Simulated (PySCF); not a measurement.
## Pu⁵⁸⁺: ionisation energy

Pu⁵⁸⁺ [Kr] → Pu⁵⁹⁺ [Ar] 3d10 4s2 4p5 [4p1/2^2 4p3/2^3, M_J = 3/2], as a difference of total energies. Computed with PySCF 2.14 in an uncontracted even-tempered set (16 s from 9.9 bohr⁻², ratio 2.8; 14 p from 13 bohr⁻², ratio 2.8; 8 d from 23 bohr⁻², ratio 2.8; 4 f from 58 bohr⁻², ratio 3), with the two-component X2C-1e Hamiltonian. Correlated levels: [Ne] frozen; the 78 highest virtual spinors dropped. "Screened" scales the spin-orbit matrix elements by Boettger's factors to mimic the two-electron term; Breit and QED terms are absent.

| method | ionisation energy (eV) |
| --- | --- |
| GHF (spin-free) | 3920.3 |
| GMP2 (spin-free) | 3921.6 |
| GHF (screened spin-orbit) | 3828.3 |
| GMP2 (screened spin-orbit) | 3829.7 |

Breit and QED terms and the two-electron picture change are absent.

The spin-free rows lack the spin-orbit shift.

For comparison: 3836 ± 6 eV (theoretical estimate listed by NIST; NIST Atomic Spectra Database, ionization energies).
